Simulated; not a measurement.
A set of 12 reactions (ligand exchange), with CCSD(T)/CBS values in kJ/mol:

| reaction | ΔE |
| --- | --- |
| `O[SiH2][Se][SiH3]` + `[OH][GeH3]` → `O[SiH2][O][GeH3]` + `[SiH3][SeH]` | -52.9 |
| `N[SiH]([SiH3])[SeH]` + `C1NCS1` → `[SiH3]N1CSC1` + `N[SiH2][SeH]` | -48.8 |
| `C=NB(F)F` + HBr → `C=NB(F)Br` + H–F | 60.1 |
| `F[C@H]1O[Si@H]1[GeH3]` + `C[SiH2]N` → `C[SiH2][NH][GeH3]` + `FC1O[SiH2]1` | 10.8 |
| `FCBCl` + `[CH3][Al]([CH3])[OH]` → `[CH3][Al]([CH3])[O]BCl` + `CF` | -166.0 |
| `[CH3][AlH][GeH3]` + CH₃OH → `C[O][AlH][GeH3]` + CH₄ | -146.3 |
| `C/N=C\[SiH2]S` + `[OH][AlH2]` → `[AlH2][O][SiH2]S` + `C=NC` | -139.1 |
| `O[SiH]1C=N1` + CH₃OH → `CO[SiH]1C=N1` + H₂O | 2.0 |
| `O=C[SiH](Cl)O[SiH3]` + H₂S → `[SiH3]O[SiH](S)Cl` + `C=O` | -76.0 |
| `[O]=[Mo]([OH])([OH])([Cl])[Cl]` + CH₃OH → `C[O][Mo](=[O])([OH])([Cl])[Cl]` + H₂O | -32.7 |
| `[SH][Al]([Cl])[Cl]` + `O[SiH3]` → `[SiH3][O][Al]([SH])[Cl]` + HCl | -0.4 |
| `Cl[CH2][GeH3]` + `BO` → `B[O][GeH3]` + `CCl` | -40.9 |

Calculated with an electronic-structure code (gas phase, PBE0-D4/def2-TZVP geometries, no zero-point term in ΔE). CBS: MP2 limit from def2 TZ/QZ plus the TZ coupled-cluster correction, frozen cores. This one scheme is used for every species. Functionals use def2-TZVPP. Elements past krypton have def2 core potentials. For Br, Ge, Mo, Se outer-core shells are correlated without core-valence functions, which leaves a few kJ/mol of doubt a bond. Scalar relativity is left out up to krypton. Each species was taken in one conformer, which may not be the lowest. Close contacts that the SMILES don't draw, and that count in the energies: Cl···Al 2.55 Å in `[CH3][Al]([CH3])[O]BCl`.

Problem. Give the mean, mean absolute and largest difference (level minus CCSD(T)/CBS, kJ/mol) for: r2SCAN-D4, ωB97X-V, B2PLYP, PBE, r2SCAN, HF/def2-TZVPP, MP2/def2-TZVPP, SCS-MP2/def2-TZVPP, CCSD(T)/def2-TZVPP, MP2/def2-QZVPP, SCS-MP2/def2-QZVPP, HF/CBS(def2), MP2/CBS(def2), CCSD/CBS(def2). (Estimate.)

Solution. The program gave:
| level | mean | mean absolute | largest |
| --- | --- | --- | --- |
| r2SCAN-D4 | 2.4 | 3.5 | 8.4 |
| ωB97X-V | 1.7 | 3.2 | 8.8 |
| B2PLYP | -0.8 | 4.7 | 9.6 |
| PBE | 9.3 | 9.3 | 18.1 |
| r2SCAN | 2.8 | 3.8 | 8.8 |
| HF/def2-TZVPP | -5.2 | 15.0 | -31.0 |
| MP2/def2-TZVPP | -3.7 | 3.7 | -9.4 |
| SCS-MP2/def2-TZVPP | -4.4 | 5.6 | -12.6 |
| CCSD(T)/def2-TZVPP | -0.9 | 2.7 | 6.5 |
| MP2/def2-QZVPP | -3.5 | 4.0 | -9.4 |
| SCS-MP2/def2-QZVPP | -4.2 | 4.7 | -11.3 |
| HF/CBS(def2) | -6.4 | 15.8 | -33.3 |
| MP2/CBS(def2) | -2.8 | 4.3 | -9.2 |
| CCSD/CBS(def2) | -0.2 | 2.3 | -5.2 |

The largest T1 diagnostic in the set is 0.024, for `[O]=[Mo]([OH])([OH])([Cl])[Cl]` (customary mark 0.02).

CCSD(T)/CBS is a level of theory with its own doubt, and the functionals carry their triple-zeta basis error, so these figures describe this set and don't rank the functionals.

Wall-clock times of runs on species here (2 to 13 atoms): PBE0-D4/def2-TZVPP single point (45 runs), 0.15 to 8 s each on 2 to 4 threads, plus one NVIDIA H100 GPU for 2 of the runs; wB97X-V/def2-TZVPP single point (45 runs), 0.4 to 18 s each on 2 to 4 threads, plus one NVIDIA H100 GPU for 2 of the runs; PBE0-D4/def2-TZVP relaxation (44 runs), 0.6 s to 4.2 min each on 2 to 4 threads, plus one NVIDIA H100 GPU for 3 of the runs; PBE0-D4/def2-TZVP vibrational analysis (37 runs), 0.8 s to 4.7 min each on 2 to 4 threads, plus one NVIDIA H100 GPU for one of the runs. They ran on various AMD EPYC, Arm Neoverse and Intel Xeon processors (where recorded). Some hosts and some GPUs were shared, so the times are rough. The program was a development build.
